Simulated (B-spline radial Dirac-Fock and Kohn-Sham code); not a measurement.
## Binding energies of Pa¹²⁺

System: the Pa¹²⁺ ion, [Xe] 4f14 5d10 6s1; nuclear rms radius 5.6995 fm (A = 231).

The run's input, task.json:

```json
{"items": [{
  "Z": 91,
  "q": 12,
  "cfg": [[1, 0, 2], [2, 0, 2], [2, 1, 6], [3, 0, 2], [3, 1, 6], [3, 2, 10], [4, 0, 2], [4, 1, 6], [4, 2, 10], [4, 3, 14], [5, 0, 2], [5, 1, 6], [5, 2, 10], [6, 0, 1]],
  "A": 231,
  "rrms": 5.6995,
  "do": ["binding"]
}]}
```

Command: `python xray_run.py task.json out`

Calculated with a radial atomic solver, using multi-electron Dirac-Fock with separately optimised hole states, Breit and Lamb-shift corrections added in first order. The model has no electron correlation. Energies are counted from the vacuum level. Subshells whose hole state is unreliable or did not converge are left out.

All terms are in eV, carry their sign (relaxation lowers the binding energy) and add up to the binding energy; ⟨r⟩ is the mean radius of the orbital in the initial state.

```csv
subshell,−ε (Koopmans),relaxation,Gaunt,retardation,QED,binding energy,⟨r⟩ (bohr)
K (1s),113593.7,-97.73,-511.07,49.26,-246.24,112787.9,0.014
L1 (2s),21460.5,-56.28,-61.69,4.76,-40.43,21306.8,0.057
L2 (2p1/2),20665.1,-61.95,-104.31,10.09,-2.93,20506.0,0.047
L3 (2p3/2),17035.4,-56.11,-66.54,15.74,-5.19,16923.3,0.057
M1 (3s),5614.2,-29.44,-12.11,0.92,-9.52,5564.0,0.149
M2 (3p1/2),5253.8,-30.93,-20.57,1.64,-0.97,5202.9,0.141
M3 (3p3/2),4411.1,-27.74,-12.66,3.16,-1.38,4372.5,0.159
M4 (3d3/2),3841.4,-31.36,-9.18,0.89,0.67,3802.4,0.137
M5 (3d5/2),3670.8,-30.30,-6.42,0.97,0.24,3635.3,0.142
N1 (4s),1597.6,-11.00,-2.76,0.21,-2.51,1581.5,0.325
N2 (4p1/2),1434.7,-11.00,-4.78,0.37,-0.20,1419.0,0.324
N3 (4p3/2),1213.2,-9.39,-2.65,0.75,-0.31,1201.6,0.359
N4 (4d3/2),952.2,-9.62,-1.49,0.12,0.20,941.4,0.356
N5 (4d5/2),911.0,-9.14,-0.84,0.15,0.10,901.3,0.367
N6 (4f5/2),566.9,-9.87,0.09,-0.09,0.18,557.2,0.358
N7 (4f7/2),556.4,-9.61,0.38,-0.08,0.14,?,0.363
O2 (5p1/2),434.8,-2.08,-1.03,0.07,-0.03,431.8,0.711
O3 (5p3/2),382.4,-1.62,-0.54,0.17,-0.06,380.4,0.781
O4 (5d3/2),281.6,-1.34,-0.20,0.01,0.05,280.1,0.860
O5 (5d5/2),273.5,-1.21,-0.08,0.02,0.03,272.2,0.884
P1 (6s),204.6,-0.25,-0.18,0.01,-0.18,204.0,1.347
```

Q: Which binding energy belongs in the row of N7 (4f7/2)?

A: 547.3 eV, the sum of the terms in that row (to rounding).

For the deepest level, K (1s), the Breit terms make up -0.409 % of the binding energy, QED -0.218 % and orbital relaxation -0.087 %.

Going to the tabulated ground configuration of the next ion removes an electron from P1 (6s), computed at 204.0 eV. NIST lists 203 ± 3 eV as the ionisation energy of this species (theoretical), -0.98 eV from the computed value, within the stated uncertainty.
